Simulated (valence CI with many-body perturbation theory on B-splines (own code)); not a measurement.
# Energy levels of Bk LXXXV

Computed by relativistic CI+MBPT: three valence electrons over a frozen Dirac-Fock core [Ne], a basis of 9 s, 9 p, 8 d, 6 f, 3 g, 1 h functions for each j, with the one-electron correlation potential Σ1, the two-electron term Σ2, the three-electron term Σ3, Breit, model QED; selected CI, second order for the rest, scaled by the run's own slope (own B-spline code, finite nucleus).

The last digits are not significant, and no measured levels were compared; by estimate large intervals hold to a few tenths of a per cent, small ones and those within an open d or f shell to about a per cent.

Levels 1 to 33 of 33, with energies above the lowest level, (3s^2 3p1/2) J=1/2. "Leading %" is the weight of the configuration and term that name the level; weights of strongly mixed levels are sums over their largest components and can fall short, so below about 35 % the name and the second component can differ from the true leading terms, or belong to a minority configuration. In the jj column 3d3/2^4 stands for four electrons in 3d with j = 3/2. Lifetimes count E1, E2, E3, M1 and M2 decay at the calculated energies, and are blank where another channel may lead or the interval is too uncertain; long ones can be off by a factor of two.

| No. | Configuration | Term | J | E (× 10³ cm⁻¹) | Leading % | g | Leading jj | Lifetime |
| --- | --- | --- | --- | --- | --- | --- | --- | --- |
| 1 | 3s2 3p | 2P° | 1/2 | 0.00 | 100 | 0.629 | 3s^2 3p1/2 (100 %) |  |
| 2 | 3s 3p2 | 4P | 1/2 | 2151.2 | 47 | 2.013 | 3s 3p1/2^2 (100 %) | 11.8 ps |
| 3 | 3s2 3p | 2P° | 3/2 | 11163 | 99 | 1.309 | 3s^2 3p3/2 (99 %) | 40.3 ps |
| 4 | 3s 3p2 | 4P | 3/2 | 12940 | 86 | 1.585 | 3s 3p1/2 3p3/2 (98 %) | 4.40 ps |
| 5 | 3s 3p2 | 2D | 5/2 | 13157 | 65 | 1.311 | 3s 3p1/2 3p3/2 (99 %) | 29.6 ps |
| 6 | 3s 3p2 | 2D | 3/2 | 13335 | 36 | 0.962 | 3s 3p1/2 3p3/2 (68 %) | 193 fs |
| 7 | 3s 3p2 | 2P | 1/2 | 13504 | 68 | 1.293 | 3s 3p1/2 3p3/2 (100 %) | 26.7 fs |
| 8 | 3s2 3d | 2D | 3/2 | 13897 | 66 | 0.840 | 3s^2 3d3/2 (66 %) | 18.8 fs |
| 9 | 3s 3p 3d | 4F° | 3/2 | 15312 | 63 | 0.622 | 3s 3p1/2 3d3/2 (90 %) | 5.85 ps |
| 10 | 3p3 | 2P° | 3/2 | 15536 | 31 | 1.136 | 3p1/2^2 3p3/2 (63 %) | 291 fs |
| 11 | 3s 3p 3d | 4F° | 5/2 | 15549 | 37 | 0.994 | 3s 3p1/2 3d3/2 (100 %) | 17.1 ps |
| 12 | 3s 3p 3d | 4D° | 1/2 | 15877 | 53 | 0.413 | 3s 3p1/2 3d3/2 (100 %) | 35.3 fs |
| 13 | 3s 3p 3d | 4D° | 3/2 | 16027 | 23 | 1.254 | 3s 3p1/2 3d3/2 (74 %) | 19.3 fs |
| 14 | 3s2 3d | 2D | 5/2 | 16028 | 99 | 1.178 | 3s^2 3d5/2 (99 %) | 820 fs |
| 15 | 3s 3p 3d | 4P° | 5/2 | 17848 | 38 | 1.340 | 3s 3p1/2 3d5/2 (100 %) | 853 fs |
| 16 | 3p2 3d | 2D | 3/2 | 17907 | 43 | 0.770 | 3p1/2^2 3d3/2 (99 %) | 3.43 ps |
| 17 | 3s 3p 3d | 2F° | 7/2 | 18030 | 40 | 1.216 | 3s 3p1/2 3d5/2 (100 %) | 991 fs |
| 18 | 3s 3p 3d | 2F° | 5/2 | 18146 | 50 | 1.023 | 3s 3p1/2 3d5/2 (100 %) | 907 fs |
| 19 | 3s 3p 3d | 2P° | 3/2 | 18180 | 39 | 1.113 | 3s 3p1/2 3d5/2 (98 %) | 425 fs |
| 20 | 3p2 3d | 2D | 5/2 | 20402 | 36 | 1.178 | 3p1/2^2 3d5/2 (99 %) | 831 fs |
| 21 | 3s 3p2 | 4P | 5/2 | 24226 | 65 | 1.432 | 3s 3p3/2^2 (100 %) | 111 fs |
| 22 | 3s 3p2 | 2S | 1/2 | 24661 | 67 | 1.943 | 3s 3p3/2^2 (99 %) | 36.5 fs |
| 23 | 3s 3p2 | 2P | 3/2 | 24743 | 58 | 1.178 | 3s 3p3/2^2 (99 %) | 18.0 fs |
| 24 | 3p3 | 2D° | 5/2 | 26464 | 47 | 1.190 | 3s 3p3/2 3d3/2 (53 %) | 89.8 fs |
| 25 | 3p3 | 4S° | 3/2 | 26581 | 40 | 1.415 | 3p1/2 3p3/2^2 (73 %) | 33.6 fs |
| 26 | 3s 3p 3d | 4P° | 1/2 | 26716 | 72 | 2.031 | 3s 3p3/2 3d3/2 (86 %) | 43.2 fs |
| 27 | 3s 3p 3d | 4D° | 3/2 | 26736 | 37 | 1.235 | 3s 3p3/2 3d3/2 (81 %) | 24.5 fs |
| 28 | 3p3 | 2P° | 1/2 | 26801 | 61 | 0.734 | 3p1/2 3p3/2^2 (61 %) | 34.4 fs |
| 29 | 3s 3p 3d | 2F° | 7/2 | 26801 | 47 | 1.189 | 3s 3p3/2 3d3/2 (99 %) | 48.8 fs |
| 30 | 3p3 | 2D° | 5/2 | 26847 | 34 | 1.131 | 3s 3p3/2 3d3/2 (65 %) | 23.0 fs |
| 31 | 3s 3p 3d | 2D° | 3/2 | 27163 | 55 | 1.004 | 3s 3p3/2 3d3/2 (91 %) | 16.1 fs |
| 32 | 3s 3p 3d | 2F° | 5/2 | 27284 | 51 | 0.992 | 3s 3p3/2 3d3/2 (82 %) | 13.5 fs |
| 33 | 3s 3p 3d | 2P° | 1/2 | 27382 | 52 | 0.615 | 3s 3p3/2 3d3/2 (75 %) | 12.5 fs |

The ionisation energy to 3s2 1S_0 of the next ion comes out as 13299 eV (NIST: 13300 ± 200 eV (theoretical)). All 33 levels together are meant to be complete up to 28250 × 10³ cm⁻¹.

The calculation behind this needed 13 s of wall time on one thread of Arm Neoverse V2. The host was shared with other jobs.
